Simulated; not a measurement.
The numbers below are computed, except where a source is named.
Mo+, configuration [Ar] 3d10 4s2 4p5 4d5 5d1 (not the ground configuration). Code: a radial shooting solver on a logarithmic mesh with Libxc functionals. Model: scalar-relativistic Kohn-Sham, PBE, spin-unpolarised, spherical densities, point nucleus.

Radial electron density D(r) = 4 pi r^2 rho(r):

| r (bohr) | D(r) (e/bohr) |
|---|---|
| 0.001633 | 2.005 |
| 0.002213 | 3.406 |
| 0.003024 | 5.762 |
| 0.004098 | 9.389 |
| 0.005599 | 14.99 |
| 0.007649 | 22.85 |
| 0.01037 | 32.48 |
| 0.01416 | 42.92 |
| 0.01919 | 50.77 |
| 0.02622 | 52.99 |
| 0.03582 | 48.91 |
| 0.04855 | 44.89 |
| 0.06632 | 49.89 |
| 0.08989 | 61.96 |
| 0.1228 | 64.18 |
| 0.1678 | 49.22 |
| 0.2274 | 41.08 |
| 0.3106 | 48.99 |
| 0.421 | 43.86 |
| 0.5751 | 21.84 |
| 0.7857 | 11.27 |
| 1.065 | 11.18 |
| 1.455 | 7.756 |
| 1.971 | 3.235 |
| 2.693 | 0.9123 |
| 3.68 | 0.2560 |
| 4.987 | 0.2063 |
| 6.813 | 0.1738 |
| 9.233 | 0.05847 |
| 12.61 | 0.006051 |
| 17.23 | 0.0001337 |

D(r) has 5 maxima, at r = 0.0248, 0.110, 0.342, 1.01, 5.45 bohr, and minima at 0.0497, 0.220, 0.851, 4.46 bohr, inside which lie 2.03, 11.12, 29.31, 40.17 electrons.

The calculation behind this needed 0.19 s on one thread (processor not recorded).
